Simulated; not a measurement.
The boron ion B3+, configuration [He] (the NIST ground configuration).

All-electron calculation, Dirac Kohn-Sham, PW91, spin-unpolarised, spherical densities, point nucleus. Program: a radial shooting solver on a logarithmic mesh with Libxc functionals.

Energy parts (eV):
part                     energy
total                  -598.831
kinetic                 597.911
electron-nucleus      -1275.030
Hartree                 157.391
exchange-correlation    -79.103

Orbitals (lengths in bohr, moments of r in powers of bohr; <r^-3> diverges for s and p1/2; r(max) is where P^2 peaks; r(90%) holds 90 % of the orbital's charge):
| orbital | occ. | eigenvalue (eV) | <r> | r(90%) | <r^-3> | r(max) | small-component weight |
|---|---|---|---|---|---|---|---|
| 1s1/2 | 2 | -231.7120 | 0.3263 | 0.586 | - | 0.2096 | 2.92e-04 |

The highest occupied level is 1s1/2 at -231.71 eV. Summed over all electrons, <r^2> = 0.2885 bohr^2, which gives a Langevin (diamagnetic) susceptibility term of -0.228 x 10^-6 cm^3/mol. The density falls to 0.001 e/bohr^3 at r = 1.23 bohr. For comparison, the ionisation energy in NIST's Atomic Spectra Database is 259.37 eV (theoretical). In exact Kohn-Sham theory the highest level is minus the ionisation energy, but local and semilocal functionals leave it too shallow, through self-interaction and a potential that decays too fast; potentials with the right tail come closer.

Time and hardware: the run behind this took 0.02 s on one thread (processor not recorded).
